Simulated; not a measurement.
Lv6+, 110 electrons, occupied as [Hg] 5f14 6p(1/2: 2, 3/2: 3) 6d10 7s1 (not the ground configuration).

Method: Dirac Kohn-Sham, PBE, spin-unpolarised, spherical densities, finite nucleus; Fermi nuclear charge, rms radius 6.12 fm (estimated from 0.836 A^(1/3) + 0.57 fm); computed with a radial shooting solver on a logarithmic mesh with Libxc functionals.

Energy parts (Ry):
| part | energy |
|---|---|
| total | -104457.2179 |
| kinetic | 155794.6578 |
| electron-nucleus | -294836.7347 |
| Hartree | 36093.5879 |
| exchange-correlation | -1508.7289 |

Orbitals (lengths in bohr, moments of r in powers of bohr; r(max) is where P^2 peaks; r(90%) holds 90 % of the orbital's charge):
| orbital | occ. | eigenvalue (Ry) | r(max) | <r> | <r^4> | r(90%) | small-component weight |
|---|---|---|---|---|---|---|---|
| 1s1/2 | 2 | -15512.25 | 0.004763 | 0.009155 | 4.950e-08 | 0.0176 | 2.26e-01 |
| 2s1/2 | 2 | -3213.579 | 0.03223 | 0.03748 | 5.759e-06 | 0.0610 | 5.63e-02 |
| 2p1/2 | 2 | -3145.451 | 0.02033 | 0.02864 | 2.895e-06 | 0.0509 | 5.73e-02 |
| 2p3/2 | 4 | -2166.538 | 0.03314 | 0.04281 | 9.979e-06 | 0.0699 | 4.19e-02 |
| 3s1/2 | 2 | -872.6864 | 0.09351 | 0.1000 | 0.0002101 | 0.149 | 1.98e-02 |
| 3p1/2 | 2 | -836.4707 | 0.08445 | 0.09192 | 0.0001661 | 0.141 | 2.00e-02 |
| 3p3/2 | 4 | -598.2878 | 0.1091 | 0.1172 | 0.0004037 | 0.176 | 1.54e-02 |
| 3d3/2 | 4 | -538.7958 | 0.08220 | 0.09964 | 0.0002407 | 0.155 | 1.53e-02 |
| 3d5/2 | 6 | -500.0994 | 0.08808 | 0.1063 | 0.0002987 | 0.164 | 1.44e-02 |
| 4s1/2 | 2 | -258.0314 | 0.2075 | 0.2148 | 0.003928 | 0.309 | 7.80e-03 |
| 4p1/2 | 2 | -239.6158 | 0.2012 | 0.2096 | 0.003720 | 0.305 | 7.76e-03 |
| 4p3/2 | 4 | -170.9389 | 0.2460 | 0.2552 | 0.007925 | 0.368 | 5.99e-03 |
| 4d3/2 | 4 | -141.7544 | 0.2320 | 0.2462 | 0.007398 | 0.363 | 5.75e-03 |
| 4d5/2 | 6 | -131.1331 | 0.2431 | 0.2579 | 0.008809 | 0.379 | 5.41e-03 |
| 4f5/2 | 6 | -92.94849 | 0.1977 | 0.2368 | 0.006993 | 0.360 | 5.05e-03 |
| 4f7/2 | 8 | -89.78683 | 0.2024 | 0.2423 | 0.007581 | 0.367 | 4.90e-03 |
| 5s1/2 | 2 | -73.62668 | 0.4117 | 0.4224 | 0.05538 | 0.594 | 3.02e-03 |
| 5p1/2 | 2 | -65.13409 | 0.4135 | 0.4271 | 0.05920 | 0.606 | 2.92e-03 |
| 5p3/2 | 4 | -44.95254 | 0.4962 | 0.5144 | 0.1236 | 0.727 | 2.20e-03 |
| 5d3/2 | 4 | -32.43938 | 0.5097 | 0.5393 | 0.1574 | 0.775 | 1.95e-03 |
| 5d5/2 | 6 | -29.65796 | 0.5320 | 0.5641 | 0.1881 | 0.810 | 1.81e-03 |
| 6s1/2 | 2 | -19.06692 | 0.8021 | 0.8417 | 0.8589 | 1.18 | 9.66e-04 |
| 6p1/2 | 2 | -15.80419 | 0.8340 | 0.8858 | 1.076 | 1.25 | 8.74e-04 |
| 5f5/2 | 6 | -14.70824 | 0.5614 | 0.6327 | 0.3418 | 0.943 | 1.39e-03 |
| 5f7/2 | 8 | -14.07794 | 0.5731 | 0.6472 | 0.3746 | 0.965 | 1.34e-03 |
| 6p3/2 | 3 | -11.10162 | 1.018 | 1.091 | 2.473 | 1.54 | 5.93e-04 |
| 6d3/2 | 4 | -7.10652 | 1.162 | 1.290 | 5.104 | 1.85 | 4.20e-04 |
| 6d5/2 | 6 | -6.64039 | 1.221 | 1.357 | 6.243 | 1.95 | 3.81e-04 |
| 7s1/2 | 1 | -6.07354 | 1.655 | 1.760 | 16.11 | 2.46 | 2.47e-04 |

The highest occupied level is 7s1/2 at -82.635 eV. The density falls to 0.001 e/bohr^3 at r = 3.07 bohr.

Run time: the calculation behind this took 0.28 s (wall time) on one thread (processor not recorded).
